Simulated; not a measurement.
Relaxation path of F3H5Si3 (intended: SMILES F[SiH2][SiH](F)[SiH2]F) (torsions set: F1-Si2-Si3-Si5 = 120 deg, Si2-Si3-Si5-F6 = 60 deg). Method: PBE0/def2-TZVP, restricted.

```xyz
11

F     -2.8958    -0.0039     0.9936
Si    -1.4832     0.8593     0.6736
Si     0.2651    -0.5272     0.7309
F      1.3476    -0.0193     1.9196
Si     1.2781    -0.5050    -1.2581
F      1.8037     1.0601    -1.6004
H     -1.3054     1.9079     1.6889
H     -1.5725     1.4749    -0.6586
H     -0.1967    -1.8899     1.0334
H      2.4312    -1.4168    -1.2309
H      0.3276    -0.9401    -2.2920
```
Charge 0, spin multiplicity 1.

Energy above the end point at the optimiser's evaluations (trial steps that it rejected included):

```
evaluation | kcal/mol
        1 | ############################## 12.20
        2 | ######### 3.60
        3 | ### 1.19
        4 | ## 0.76
        5 | # 0.59
        6 | # 0.50
        7 | # 0.46
        8 | # 0.42
        9 | # 0.32
       10 | # 0.23
       11 |  0.10
       12 |  0.12
       13 |  0.10
       14 |  0.03
       15 |  0.01
       16 |  0.01
       17 |  0.00
       18 |  0.00
       19 |  0.00
```

Distances along the way (Å):

```json
[
 {"evaluation": "1", "Si3–Si5": "2.23", "Si2–Si3": "2.23", "F1–Si2": "1.69"},
 {"evaluation": "4", "Si3–Si5": "2.35", "Si2–Si3": "2.36", "F1–Si2": "1.60"},
 {"evaluation": "8", "Si3–Si5": "2.35", "Si2–Si3": "2.36", "F1–Si2": "1.61"},
 {"evaluation": "11", "Si3–Si5": "2.35", "Si2–Si3": "2.36", "F1–Si2": "1.61"},
 {"evaluation": "15", "Si3–Si5": "2.35", "Si2–Si3": "2.35", "F1–Si2": "1.61"},
 {"evaluation": "19", "Si3–Si5": "2.36", "Si2–Si3": "2.35", "F1–Si2": "1.60"}
]
```

Outcome: the intended bonds are there; minimum (C1).
